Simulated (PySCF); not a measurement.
Isomers of C3H12BPSi, from PySCF, PBE0-D3(BJ)/def2-SVP geometry optimisation, gas phase. One conformer each, no zero-point energy, no frequencies.

Question: Which isomer lies lowest at this level?
A. `[BH2:1][PH:2][SiH2:3][CH2:4][CH2:5][CH3:6]` with H–B1–P2–Si3 -46° and 142°, B1–P2–Si3–C4 177°, P2–Si3–C4–C5 172°, Si3–C4–C5–C6 62°: A = 6813, B = 847.1, C = 791.3 MHz, dipole 2.00 D
B. `[CH3:1][CH2:2][B:3]([CH3:4])[PH:5][SiH3:6]` with C1–C2–B3–C4 16°, C2–B3–P5–Si6 -124°: A = 3939, B = 1040, C = 945.9 MHz, dipole 1.32 D
C. `[CH3:1][CH2:2][C@H:3]([SiH3:4])[BH:5][PH2:6]` with C1–C2–C3–Si4 -176°, C2–C3–B5–P6 -146°, C3–B5–P6–H -137° and -35°: A = 2211, B = 1428, C = 926.5 MHz, dipole 0.89 D
D. `[CH3:1][CH2:2][CH2:3][BH:4][PH:5][SiH3:6]` with C1–C2–C3–B4 -65°, C2–C3–B4–P5 149°, C3–B4–P5–Si6 -135°: A = 3565, B = 978.9, C = 820.8 MHz, dipole 1.10 D
E. `[CH3:1][CH:2]([CH3:3])[BH:4][PH:5][SiH3:6]` with C1–C2–B4–P5 129°, C2–B4–P5–Si6 48°: A = 3360, B = 1177, C = 975.5 MHz, dipole 0.87 D

Answer: B. That is `CCB(C)P[SiH3]`, 11.5 kcal/mol below the next.

| SMILES | mapped SMILES | E (Eh) | relative (kcal/mol) | relative (kJ/mol) | dipole (D) |
| --- | --- | --- | --- | --- | --- |
| CCB(C)P[SiH3] | [CH3:1][CH2:2][B:3]([CH3:4])[PH:5][SiH3:6] | -776.52636 | 0.0 | 0.0 | 1.32 |
| CCCBP[SiH3] | [CH3:1][CH2:2][CH2:3][BH:4][PH:5][SiH3:6] | -776.50806 | 11.5 | 48.0 | 1.10 |
| CC(C)BP[SiH3] | [CH3:1][CH:2]([CH3:3])[BH:4][PH:5][SiH3:6] | -776.50635 | 12.6 | 52.5 | 0.87 |
| BP[SiH2]CCC | [BH2:1][PH:2][SiH2:3][CH2:4][CH2:5][CH3:6] | -776.50320 | 14.5 | 60.8 | 2.00 |
| CC[C@H]([SiH3])BP | [CH3:1][CH2:2][C@H:3]([SiH3:4])[BH:5][PH2:6] | -776.49897 | 17.2 | 71.9 | 0.89 |

As drawn, the highest has an Si–C bond, which the lowest lacks.

Timing: 5 timed runs behind this (PBE0-D3(BJ)/def2-SVP geometry optimisation; inputs of 18 atoms) needed 50 s to 2.5 min of wall time each (median 97 s), on one thread of Arm Neoverse V1 or Intel Xeon 6975P-C (where recorded). Some hosts were shared with other jobs.
